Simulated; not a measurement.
Reactions of CH5AlN2O, SMILES `NC(O)=[N][AlH2]`.

Computed with an electronic-structure code on PBE0-D4/def2-TZVP structures; ΔE is electronic, products minus reactants. CBS: MP2 limit from def2 TZ/QZ plus the TZ coupled-cluster correction, frozen cores. This one scheme is used for every species. Double bonds are as drawn, so ΔE can hold a change between cis and trans. Functionals use def2-TZVPP. One conformer a species, not always the lowest.

```tsv
reaction	CCSD(T)/CBS(def2) (kcal/mol)
`N/C(O)=[N]\[AlH2]` + `SBS` → `[AlH2][S]BS` + `N=C(N)O`	?
`N/C(O)=[N]\[AlH2]` + `C#N` → `N#[C][AlH2]` + `N=C(N)O`	9.0
`N/C(O)=[N]\[AlH2]` + `CCO` → `CC[O][AlH2]` + `N=C(N)O`	-7.0
`N/C(O)=[N]\[AlH2]` + `CCF` → `C[CH](F)[AlH2]` + `N=C(N)O`	34.8
`N/C(O)=[N]\[AlH2]` + CH₃SH → `C[S][AlH2]` + `N=C(N)O`	-1.3
`N/C(O)=[N]\[AlH2]` + `C[Si](O)(F)Cl` → `C[Si](F)(Cl)[O][AlH2]` + `N=C(N)O`	?
```

Problem. Fill in the missing values. (Estimate.)

Solution. The calculation gave: `N/C(O)=[N]\[AlH2]` + `SBS` → `[AlH2][S]BS` + `N=C(N)O`: +1.0 kcal/mol; `N/C(O)=[N]\[AlH2]` + `C[Si](O)(F)Cl` → `C[Si](F)(Cl)[O][AlH2]` + `N=C(N)O`: -13.5 kcal/mol.

Largest T1 diagnostic: 0.014, for `SBS`.

Wall times of runs on species here (3 to 11 atoms): PBE0-D4/def2-TZVPP single point (14 runs), 0.3 to 6 s each; PBE0-D4/def2-TZVP vibrational analysis (12 runs), 3.6 s to 3.3 min each. They ran on 2 to 4 threads of various AMD EPYC, Arm Neoverse and Intel Xeon processors (where recorded). Some hosts were shared with other jobs. The program was a development build.
